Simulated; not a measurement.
One change: `C=N[SiH2][SeH]` becomes `C=N[SiH2]NC`.

PBE0-D4/def2-TZVP geometries, multiplicity 1. Each molecule was computed in one conformer, which needn't be the lowest.

Scalar relativity is left out up to krypton. Spin–orbit coupling is left out; it splits and shifts lone-pair levels of the heavy atoms by tenths of an eV.

```tsv
property	`C=N[SiH2][SeH]`
HOMO energy (PBE/def2-TZVPP) / eV	-5.88
HOMO–LUMO gap (ωB97M-V/def2-TZVPP) / eV	10.42
HOMO–LUMO gap (B3LYP/def2-TZVPP) / eV	5.51
HOMO energy (B3LYP/def2-TZVPP) / eV	-6.88
HOMO energy (PBE0/def2-TZVPP) / eV	-7.11
size of the dipole moment (PBE/def2-TZVPP) / D	1.26
```

Give the same properties after the change, and the shifts. (Best estimate.)

Computed: 
| property | `C=N[SiH2]NC` | shift |
| --- | --- | --- |
| HOMO energy (PBE/def2-TZVPP) / eV | -5.43 | 0.45 |
| HOMO–LUMO gap (ωB97M-V/def2-TZVPP) / eV | 10.53 | 0.11 |
| HOMO–LUMO gap (B3LYP/def2-TZVPP) / eV | 5.54 | 0.03 |
| HOMO energy (B3LYP/def2-TZVPP) / eV | -6.58 | 0.30 |
| HOMO energy (PBE0/def2-TZVPP) / eV | -6.79 | 0.32 |
| size of the dipole moment (PBE/def2-TZVPP) / D | 1.16 | -0.10 |

Dipoles are sizes alone; their direction can turn.

Positive LUMOs are unbound, so they and the gaps depend on the basis.

B3LYP here is the variant with VWN-RPA as its local correlation; programs differ in this.

Wall-clock times of runs on species here (9 to 13 atoms): PBE0-D4/def2-TZVPP single point (2 runs), 2.6 to 2.7 s each; B97M-V/def2-TZVPP single point, 9.5 s; wB97M-V/def2-TZVPP single point (2 runs), 11 s each; PBE0-D4/def2-TZVP relaxation (2 runs), 33 to 37 s each; PBE0-D4/def2-TZVP vibrational analysis, 1.8 min. They ran on 4 threads of Arm Neoverse V1 or Arm Neoverse V2. The hosts were shared, and the program was a development build.
